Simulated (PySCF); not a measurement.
BrHSSi, neutral, multiplicity 1. Atoms are numbered in the order given.

```xyz
4

Si     1.0710    -0.6354     0.0000
Br    -0.1787     1.2716     0.0000
S     -0.5618    -2.0314     0.0000
H      0.2505    -3.1064     0.0000
```
Charge 0, spin multiplicity 1.

Coordinates come from a B3LYP-D3(BJ)/def2-TZVP optimisation. One conformer was computed; it need not be the lowest.

These are B3LYP/def2-TZVPD run with PySCF values and carry that method's errors.

Mulliken values depend strongly on the basis, most of all with diffuse functions as here. Atomic charges (e):

```tsv
atom	Mulliken	meta-Löwdin	IAO
Si1	0.31	[?]	0.37
Br2	-0.23	[?]	-0.25
S3	-0.25	[?]	-0.22
H4	0.17	[?]	0.10
```

Task: Fill in the missing entries. (An estimate is asked for; the answer gives what the named calculation found.)

Result: 
- Si1, meta-Löwdin: 0.34
- Br2, meta-Löwdin: -0.25
- S3, meta-Löwdin: -0.20
- H4, meta-Löwdin: 0.10
